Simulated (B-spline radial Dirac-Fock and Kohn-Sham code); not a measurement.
**X-ray scattering factor of C⁴⁺**

System: the C⁴⁺ ion in the configuration 1s2, inside a Watson sphere of charge -4 and radius 1.8 Å (a model of the Madelung potential; inside it an electron's potential energy is raised by 32.0 eV).

Calculated with an atomic code on a B-spline grid, using configuration-average Dirac-Fock orbitals. f₀ is the Fourier transform of the spherical electron density, S the Waller-Hartree incoherent function, and s = sin θ/λ. The electron scattering factor follows from the Mott-Bethe formula f_e = 0.023934 Å⁻¹·(Z − f₀)/s².

```tsv
s (Å⁻¹)	f₀	S	f_e (Å)
0	2.000	0.000	–
0.05	1.996	0.007	38.328
0.1	1.986	0.028	9.607
0.15	1.969	0.062	4.288
0.2	1.945	0.109	2.426
0.25	1.915	0.167	1.564
0.3	1.879	0.234	1.096
0.35	1.838	0.311	0.813
0.4	1.793	0.393	0.629
0.45	1.743	0.481	0.503
0.5	1.690	0.572	0.413
0.6	1.577	0.757	0.294
0.7	1.457	0.938	0.222
0.8	1.336	1.108	0.174
0.9	1.216	1.261	0.141
1	1.101	1.394	0.117
1.1	0.992	1.508	0.099
1.2	0.890	1.604	0.085
1.4	0.712	1.747	0.065
1.6	0.567	1.840	0.051
1.8	0.450	1.899	0.041
2	0.359	1.936	0.034
2.5	0.207	1.979	0.022
3	0.124	1.992	0.016
3.5	0.078	1.997	0.012
4	0.051	1.999	0.009
5	0.024	2.000	0.006
6	0.012	2.000	0.004
```

f₀ starts at the number of electrons, 2, and has fallen to half at s ≈ 1.09 Å⁻¹. The sum of ⟨r²⟩ over the electrons is 0.1912 bohr². For an ion f_e diverges as s goes to zero, because of the net charge.
